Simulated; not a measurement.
`[SiH3]C[SeH]` + `CBC` → `CBC[SeH]` + `C[SiH3]`  (formal exchange of groups at the Se–C bond)

Gas-phase electronic energies from the program, PBE0-D4/def2-TZVP geometries. CBS: MP2 limit from def2 TZ/QZ plus the TZ coupled-cluster correction, frozen cores. This one scheme is used for every species. Functionals use def2-TZVPP. For Se outer-core shells are correlated without core-valence functions, which leaves a few kJ/mol of doubt a bond. Scalar relativity is left out up to krypton. Each species was taken in one conformer, which may not be the lowest. Close contacts that the SMILES don't draw, and that count in the energies: Se···B 2.35 Å in `CBC[SeH]`.

```
       species  PBE-D4 energy (Eh)
`[SiH3]C[SeH]`         -2732.20541
         `CBC`          -105.14502
    `CBC[SeH]`         -2506.35103
     `C[SiH3]`          -331.01236
```

(1) Work out ΔE.

Largest T1 diagnostic among the species: 0.010.

Answers

(1) ΔE = (-2506.35103) + (-331.01236) − (-2732.20541) − (-105.14502) = -0.01296 Eh = -8.1 kcal/mol. CCSD(T)/CBS gives -6.4 kcal/mol.

From BLYP to BHLYP (50 % exact exchange), in def2-TZVPP and without D4, ΔE moves by +1.4 kcal/mol. In def2-TZVPP, CCSD(T) changes the Hartree–Fock value by −6.0 kcal/mol (the triples alone add −1.1 kcal/mol) and MP2 changes it by −7.0 kcal/mol. Leaving LDA and LC-ωPBE aside and taking each functional with its dispersion term where it has one, the values, not all of them listed here, spread over 4.2 kcal/mol, from revPBE-D4 to BHLYP-D4. LDA lies −1.4 kcal/mol from PBE without D4.

Wall-clock times of runs on species here (8 to 11 atoms): revPBE-D4/def2-TZVPP single point (4 runs), 0.65 to 2.7 s each; LC-wPBE/def2-TZVPP single point (3 runs), 0.75 to 3.6 s each; PBE0-D4/def2-TZVP relaxation (4 runs), 2.9 to 37 s each; PBE0-D4/def2-TZVP vibrational analysis (4 runs), 18 s to 2.4 min each. They ran on 2 to 4 threads of Arm Neoverse V1 or Arm Neoverse V2 (where recorded). Some hosts were shared, so the times are rough. The program was a development build.
